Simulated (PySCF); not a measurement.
Isomers of C7H11N3.

All values: PBE0/pcSseg-1 (PySCF) at GFN2-xTB geometries, gas phase, one conformer each.

(1) Rank by HOMO energy, highest first.
A. `[CH2:1]=[CH:2][c:3]1[n:4][n:5][nH:6][c:7]1[CH:8]([CH3:9])[CH3:10]` with C1–C2–C3–N4 0°, N6–C7–C8–C9 62°
B. `[cH:1]1[cH:2][n:3]([CH:4]2[CH2:5][CH2:6][CH2:7][CH2:8]2)[n:9][n:10]1` with C2–N3–C4–C5 -143°, N3–C4–C5–C6 -130°, C4–C5–C6–C7 33°, C5–C6–C7–C8 -43°, C6–C7–C8–C4 37°
C. `[CH3:1][CH2:2][c:3]1[cH:4][n:5][n:6][n:7]1[CH:8]1[CH2:9][CH2:10]1` with C1–C2–C3–C4 -101°, N6–N7–C8–C9 45°
D. `[CH2:1]=[CH:2][c:3]1[n:4][n:5][n:6]([CH2:7][CH3:8])[c:9]1[CH3:10]` with C1–C2–C3–N4 0°, N5–N6–C7–C8 -96°
E. `CC(C)(C)c1ncncn1`
F. `[CH2:1]=[CH:2][CH2:3][n:4]1[cH:5][n:6][n:7][c:8]1[CH2:9][CH3:10]` with C1–C2–C3–N4 -129°, C2–C3–N4–C5 -94°, N7–C8–C9–C10 -95°

(2) Rank by dipole moment, lowest first.
A. `[CH3:1][CH2:2][c:3]1[n:4][n:5][cH:6][n:7]1[CH:8]1[CH2:9][CH2:10]1` with C1–C2–C3–N4 96°, C6–N7–C8–C9 43°
B. `CC(C)(C)c1ncncn1`
C. `[CH3:1][CH2:2][c:3]1[cH:4][n:5][n:6][n:7]1[CH:8]1[CH2:9][CH2:10]1` with C1–C2–C3–C4 -101°, N6–N7–C8–C9 45°
D. `[CH3:1][CH2:2][c:3]1[n:4][c:5]([CH3:6])[n:7][n:8][c:9]1[CH3:10]` with C1–C2–C3–N4 -90°
E. `[CH2:1]=[CH:2][CH2:3][n:4]1[cH:5][c:6]([CH2:7][CH3:8])[n:9][n:10]1` with C1–C2–C3–N4 126°, C2–C3–N4–C5 -62°, C5–C6–C7–C8 78°
F. `[CH2:1]=[CH:2][n:3]1[n:4][cH:5][n:6][c:7]1[CH:8]([CH3:9])[CH3:10]` with C1–C2–N3–N4 1°, N6–C7–C8–C9 93°

(3) Rank by HOMO–LUMO gap, lowest first.
A. `[CH2:1]=[CH:2][CH2:3][n:4]1[cH:5][c:6]([CH2:7][CH3:8])[n:9][n:10]1` with C1–C2–C3–N4 126°, C2–C3–N4–C5 -62°, C5–C6–C7–C8 78°
B. `[CH2:1]=[CH:2][c:3]1[n:4][n:5][n:6]([CH2:7][CH3:8])[c:9]1[CH3:10]` with C1–C2–C3–N4 0°, N5–N6–C7–C8 -96°
C. `[CH2:1]=[CH:2][n:3]1[n:4][cH:5][n:6][c:7]1[CH:8]([CH3:9])[CH3:10]` with C1–C2–N3–N4 1°, N6–C7–C8–C9 93°
D. `CC(C)(C)c1ncncn1`
E. `[CH3:1][CH2:2][c:3]1[n:4][c:5]([CH3:6])[n:7][n:8][c:9]1[CH3:10]` with C1–C2–C3–N4 -90°
F. `[CH3:1][CH2:2][c:3]1[n:4][n:5][cH:6][n:7]1[CH:8]1[CH2:9][CH2:10]1` with C1–C2–C3–N4 96°, C6–N7–C8–C9 43°

Answers

(1) D (-6.37 eV), A (-6.51 eV), F (-6.99 eV), C (-7.12 eV), B (-7.42 eV), E (-7.72 eV).

(2) B (0.81 D), F (2.71 D), D (3.24 D), E (4.44 D), C (4.92 D), A (6.32 D).

(3) E (4.87 eV), B (6.04 eV), C (6.19 eV), D (6.31 eV), A (6.85 eV), F (7.21 eV).

All values together:

| SMILES | μ (D) | HOMO (eV) | LUMO (eV) | lowest IAO charge (e) | highest IAO charge (e) | lowest Hirshfeld charge (e) | highest Hirshfeld charge (e) |
| --- | --- | --- | --- | --- | --- | --- | --- |
| CC(C)(C)c1nccnn1 | 2.19 | -6.69 | -1.94 | -0.416 (C) | +0.238 (C) | -0.126 (C/N) | +0.135 (C) |
| C=Cn1ncnc1C(C)C | 2.71 | -7.09 | -0.89 | -0.414 (C) | +0.194 (C) | -0.202 (N) | +0.110 (C) |
| C=Cc1nnn(CC)c1C | 5.06 | -6.37 | -0.33 | -0.432 (C) | +0.173 (H) | -0.132 (N) | +0.058 (H) |
| C=Cc1nn[nH]c1C(C)C | 4.97 | -6.51 | -0.39 | -0.415 (C) | +0.301 (H) | -0.127 (N) | +0.161 (H) |
| CCc1cnnn1C1CC1 | 4.92 | -7.12 | 0.11 | -0.414 (C) | +0.177 (H) | -0.151 (N) | +0.058 (H) |
| CCc1nc(C)nnc1C | 3.24 | -6.48 | -1.60 | -0.440 (C) | +0.243 (C) | -0.148 (N) | +0.120 (C) |
| Cc1cnc(C(C)C)nn1 | 2.63 | -6.62 | -1.83 | -0.439 (C) | +0.234 (C) | -0.129 (N) | +0.125 (C) |
| C=CCn1cnnc1CC | 6.18 | -6.99 | -0.43 | -0.413 (C) | +0.173 (C) | -0.171 (N) | +0.089 (C) |
| CC(C)(C)c1ncncn1 | 0.81 | -7.72 | -1.41 | -0.417 (C) | +0.285 (C) | -0.177 (N) | +0.154 (C) |
| CCc1nncn1C1CC1 | 6.32 | -6.94 | 0.28 | -0.412 (C) | +0.173 (C) | -0.172 (N) | +0.090 (C) |
| C=CCn1cc(CC)nn1 | 4.44 | -7.15 | -0.31 | -0.412 (C) | +0.183 (H) | -0.147 (N) | +0.062 (H) |
| c1cn(C2CCCC2)nn1 | 4.40 | -7.42 | 0.09 | -0.275 (C) | +0.173 (H) | -0.148 (N) | +0.067 (H) |

Conformers: `[CH2:1]=[CH:2][n:3]1[n:4][cH:5][n:6][c:7]1[CH:8]([CH3:9])[CH3:10]` with C1–C2–N3–N4 1°, N6–C7–C8–C9 93°; `[CH2:1]=[CH:2][c:3]1[n:4][n:5][n:6]([CH2:7][CH3:8])[c:9]1[CH3:10]` with C1–C2–C3–N4 0°, N5–N6–C7–C8 -96°; `[CH2:1]=[CH:2][c:3]1[n:4][n:5][nH:6][c:7]1[CH:8]([CH3:9])[CH3:10]` with C1–C2–C3–N4 0°, N6–C7–C8–C9 62°; `[CH3:1][CH2:2][c:3]1[cH:4][n:5][n:6][n:7]1[CH:8]1[CH2:9][CH2:10]1` with C1–C2–C3–C4 -101°, N6–N7–C8–C9 45°; `[CH3:1][CH2:2][c:3]1[n:4][c:5]([CH3:6])[n:7][n:8][c:9]1[CH3:10]` with C1–C2–C3–N4 -90°; `[CH3:1][c:2]1[cH:3][n:4][c:5]([CH:6]([CH3:7])[CH3:8])[n:9][n:10]1` with N4–C5–C6–C7 61°; `[CH2:1]=[CH:2][CH2:3][n:4]1[cH:5][n:6][n:7][c:8]1[CH2:9][CH3:10]` with C1–C2–C3–N4 -129°, C2–C3–N4–C5 -94°, N7–C8–C9–C10 -95°; `[CH3:1][CH2:2][c:3]1[n:4][n:5][cH:6][n:7]1[CH:8]1[CH2:9][CH2:10]1` with C1–C2–C3–N4 96°, C6–N7–C8–C9 43°; `[CH2:1]=[CH:2][CH2:3][n:4]1[cH:5][c:6]([CH2:7][CH3:8])[n:9][n:10]1` with C1–C2–C3–N4 126°, C2–C3–N4–C5 -62°, C5–C6–C7–C8 78°; `[cH:1]1[cH:2][n:3]([CH:4]2[CH2:5][CH2:6][CH2:7][CH2:8]2)[n:9][n:10]1` with C2–N3–C4–C5 -143°, N3–C4–C5–C6 -130°, C4–C5–C6–C7 33°, C5–C6–C7–C8 -43°, C6–C7–C8–C4 37°.

Time and hardware: 12 timed runs behind this (PBE0/pcSseg-1 NMR shielding; inputs of 21 atoms) needed 34 s to 2 min of wall time each (median 52 s), on one thread of various Arm Neoverse and Intel Xeon processors (where recorded). Some hosts were shared with other jobs, which can slow a run.
